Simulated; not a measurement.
The numbers below are computed, except where a source is named.
Question: These are the eigenvalues of the occupied orbitals of an atom or ion with whole-number occupations (eV). Code: a radial shooting solver on a logarithmic mesh with Libxc functionals. Model: Dirac Kohn-Sham, AM05, spin-unpolarised, spherical densities, finite nucleus; Fermi nuclear charge, rms radius of each element as measured or else 0.836 A^(1/3) + 0.57 fm.

1s1/2: -131630.8
2s1/2: -25110.21
2p1/2: -24295.07
2p3/2: -19304.89
3s1/2: -6459.914
3p1/2: -6079.987
3p3/2: -4914.405
3d3/2: -4310.056
3d5/2: -4080.807
4s1/2: -1709.750
4p1/2: -1534.270
4p3/2: -1222.067
4d3/2: -942.4907
4d5/2: -886.1501
4f5/2: -517.5592
4f7/2: -502.2256
5s1/2: -403.9824
5p1/2: -332.7031
5p3/2: -253.7500
5d3/2: -148.9198
5d5/2: -137.1477
6s1/2: -74.1976
6p1/2: -52.8822
6p3/2: -39.9168
5f5/2: -24.6612
5f7/2: -23.0972
7p1/2: -12.9504

Which element is it, and in what charge state? The configuration may be excited. Open shells, if any, fill j = l - 1/2 first.

Answer: Z = 97, berkelium, charge +2: Bk2+ in [Rn] 5f8 7p1. The list shows which subshells hold electrons but not how many an open one holds; the 1s level, -4837.3 hartree, gives Z - s = 98.4 by -(Z - s)^2/2, which with screening and relativity narrows Z to a few neighbours, and the depths of the outer levels then fix element, charge and occupations together.

The run behind this took 0.21 s of wall time on one thread of Arm Neoverse V2. The host was shared with other jobs, which can slow a run.
